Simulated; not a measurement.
Consider the silylene formation by 1,1-elimination: `NC#C[SiH3]` → `C#CN` + `[SiH2]`.

Calculated with an electronic-structure code (gas phase, PBE0-D4/def2-TZVP geometries, no zero-point term in ΔE). CBS: MP2 limit from def2 TZ/QZ plus the TZ coupled-cluster correction, frozen cores. This one scheme is used for every species. DFT in def2-TZVPP. Each species was taken in one conformer, which may not be the lowest.

`NC#C[SiH3]`:

Cartesian coordinates in Å:
```
N -0.150 1.284 -2.067
C -0.073 0.580 -0.936
C -0.053 -0.063 0.093
Si -0.019 -1.017 1.624
H 0.111 2.256 -2.006
H 0.190 0.829 -2.900
H 0.584 -0.200 2.709
H 0.797 -2.245 1.435
H -1.386 -1.424 2.046
```

`C#CN`:

Cartesian coordinates in Å:
```
C -1.040 0.816 -0.585
C -0.129 0.181 -0.126
N 0.932 -0.487 0.359
H -1.848 1.375 -0.988
H 1.019 -0.476 1.364
H 1.067 -1.409 -0.025
```

`[SiH2]`:

Z-matrix (Å, degrees):
```
Si
H 1 1.525
H 1 1.525 2 91.2
```

```csv
species,BLYP-D4 energy (Eh)
`NC#C[SiH3]`,-423.42355
`C#CN`,-132.70428
`[SiH2]`,-290.61705
```

Question: Work out ΔE.

Answer: ΔE = (-132.70428) + (-290.61705) − (-423.42355) = 0.10222 Eh = +2.78 eV. CCSD(T)/CBS gives +2.90 eV.

Largest T1 diagnostic among the species: 0.014.

Leaving LDA and LC-ωPBE aside and taking each functional with its dispersion term where it has one, the values, not all of them listed here, spread over 0.39 eV, from BLYP-D4 to r2SCAN-D4. LDA lies +0.31 eV from PBE without D4. From PBE to PBE0 (25 % exact exchange), in def2-TZVPP and without D4, ΔE moves by +0.09 eV.

Wall-clock times of runs on species here (3 to 9 atoms): BLYP-D4/def2-TZVPP single point (3 runs), 0.25 to 2.4 s each; r2SCAN-D4/def2-TZVPP single point (3 runs), 0.55 to 4.9 s each; CCSD(T)/def2-TZVPP single point (3 runs), 0.35 to 71 s each; PBE0-D4/def2-TZVP vibrational analysis (3 runs), 0.9 s to 2 min each. They ran on 2 threads of Arm Neoverse V1 (where recorded). Some hosts were shared, and the program was a development build.
